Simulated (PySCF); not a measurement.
**PBE on At (astatine, neutral)**

Configuration: [Xe] 4f14 5d10 6s1 6p5 6d1, one real determinant (an excited configuration). Calculation: PySCF 2.14, in aug-cc-pwCVTZ-DK3 (11s10p8d5f1g, 125 functions); the spin-free X2C one-electron Hamiltonian (Gaussian nucleus).

* Total energy: -22870.53 hartree
* One-electron energy: -31199.22 hartree
* Hartree (Coulomb) energy: 8750.50 hartree
* Exchange-correlation energy: -421.82 hartree
* ⟨S²⟩: 3.7526
* ⟨L²⟩: 7.935
* Sum of ⟨r⟩: 53.22 bohr
* Sum of ⟨r²⟩: 88.72 bohr²
* Traceless quadrupole moment −½Σ⟨3z² − r²⟩ along its main axis: -0.793 e·bohr²
* Langevin diamagnetic susceptibility: -70.3 ×10⁻⁶ cm³/mol

```
shell  electrons  mean orbital energy (hartree)  spread (hartree)  rms radius, mean of both spins (bohr)
 1s α          1                    -3507.90193                 0                                 0.0172
 1s β          1                    -3507.89910                 0                                 0.0172
 2s α          1                     -636.10639                 0                                 0.0694
 2s β          1                     -636.10510                 0                                 0.0694
 2p α          3                     -544.52210           0.00200                                 0.0644
 2p β          3                     -544.52062           0.00095                                 0.0644
 3s α          1                     -155.41860                 0                                  0.177
 3s β          1                     -155.41715                 0                                  0.177
 3p α          3                     -129.26937           0.00390                                  0.181
 3p β          3                     -129.26787           0.00300                                  0.181
 3d α          5                     -102.31989           0.00349                                  0.165
 3d β          5                     -102.31847           0.00252                                  0.165
 4s α          1                      -36.73780                 0                                  0.386
 4s β          1                      -36.73545                 0                                  0.386
 4p α          3                      -28.10715           0.00746                                  0.413
 4p β          3                      -28.10461           0.00612                                  0.413
 4d α          5                      -18.08647           0.00731                                  0.437
 4d β          5                      -18.08358           0.00570                                  0.437
 4f α          7                       -7.31735           0.00798                                  0.455
 4f β          7                       -7.31417           0.00619                                  0.455
 5s α          1                       -6.98757                 0                                  0.835
 5s β          1                       -6.98132                 0                                  0.835
 5p α          3                       -4.48254           0.01624                                  0.947
 5p β          3                       -4.47512           0.01135                                  0.947
 5d α          5                       -1.61828           0.02023                                   1.20
 5d β          5                       -1.60135           0.00927                                   1.20
 6s α          1                       -0.85299                 0                                   2.03
 6p α          3                       -0.36396           0.03267                                   2.65
 6p β          2                       -0.31483                 0                                   2.65
 6d α          1                        0.00408                 0                                   4.64
```

⟨L²⟩ = 7.93 against 12 for a pure F term, so this real determinant mixes terms. Spin-orbit coupling, absent here, splits the open shell strongly. The outer electron is Rydberg-like, and this basis confines it to a smaller radius and binds it less than a complete one would. At PBE the highest occupied level has a positive energy, so only the finite basis holds that electron; for this excited configuration the basis is too tight for the outer shell.

Densities and radii are taken from the X2C orbitals without a picture-change correction, which distorts them close to the nucleus.
